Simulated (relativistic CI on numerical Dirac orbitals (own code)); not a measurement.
**Ts75+: sensitivity of the levels to the model**

Base calculation: Dirac-Coulomb-Breit CI, separate exchange-only KLI orbitals for each configuration, a model potential for QED, unscaled Slater integrals.

Configurations in the expansion (outside the closed core [Ar] 3d10): 4s2 4p6 4d6, 4s2 4p6 4d5 4f, 4s2 4p5 4d7, 4s2 4p4 4d8, 4s 4p6 4d7, 4s 4p6 4d6 4f, 4s2 4p6 4d5 5s, 4p6 4d8, 4s2 4p6 4d5 5p, 4s2 4p6 4d4 5s2, 4s2 4p6 4d5 5d, 4s2 4p4 4d7 5s, 4s2 4p6 4d5 6s, 4s 4p6 4d6 5s, 4s 4p6 4d5 5s2, 4p6 4d7 5s. Levels of other configurations are missing.

The lowest level and the first level of each name with at least 55 % of one term (blank where a level has no safe partner in the second run):

| Level | Base (eV) | Shift (eV) |
| --- | --- | --- |
| 4s2 4p6 4d6 3F_4 | 0.000 | 0.000 |
| 4s2 4p6 4d6 3P_0 | 21.397 | 0.000 |
| 4s2 4p6 4d6 3G_5 | 194.450 | 0.000 |
| 4s2 4p6 4d6 3H_6 | 194.840 | 0.000 |
| 4s2 4p6 4d6 3P_1 | 211.851 | 0.000 |
| 4s2 4p6 4d6 3F_3 | 212.752 | 0.000 |
| 4s2 4p6 4d6 5D_2 | 379.126 | 0.000 |
| 4s2 4p6 4d6 5D_0 | 380.609 | 0.000 |
| 4s2 4p6 4d6 3H_5 | 387.390 | 0.000 |
| 4s2 4p6 4d6 1I_6 | 390.155 | 0.000 |
| 4s2 4p6 4d6 1S_0 | 434.677 | 0.000 |
| 4s2 4p5 4d7 3P°_0 | 540.007 | +0.196 |

At this charge energies of transitions that change n are usually good to better than 1 %, and those within a shell (Δn = 0) to a few per cent.

(1) One thing was changed in a second run, which moved the levels as shown. Which?
A. P86 correlation estimate
B. Breit term removed
C. configuration mixing switched off
D. QED terms removed

Answers

(1) A. P86 correlation estimate. A correlation estimate moves all levels of a configuration together before mixing; mixed levels move by a weighted share.

LS names give the leading component of a level, which can be under half, so a name can repeat, a term be missing and a line seem to break the LS rules.

Two timed runs behind this took 2.9 s of wall time each, on one thread (processor not recorded).
